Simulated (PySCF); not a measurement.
These are B3LYP-D3(BJ)/def2-TZVP // PBE0-D3(BJ)/def2-SVP run with PySCF values and carry that method's errors. All species are isolated molecules in the gas phase. One relaxed conformer stands for a flexible species; it need not be the lowest. B3LYP has the VWN-RPA correlation part, as in Gaussian. Excitations are Tamm–Dancoff values on a coarser integration grid. The basis has no diffuse functions, so Rydberg states are missing or too high.

Reference species (SMILES): `[NH2][In]([NH2])[NH2]` (neutral, multiplicity 1).

```
Item                   Result
-------------------  --------
HOMO                 -6.50 eV
T1 excitation (TDA)   3.84 eV
```

Changed species: `C[N](C)[In]([NH2])[N](C)C` (2 of 3 NH2 replaced by N(CH3)2; the reference has 0 of 3 NH2 replaced by N(CH3)2).

Problem. What does the change do to the HOMO and T1 excitation (TDA)?

Solution. the HOMO rises by 1.09 eV, to -5.41 eV; the T1 excitation (TDA) decreases by 0.81 eV, to 3.03 eV.
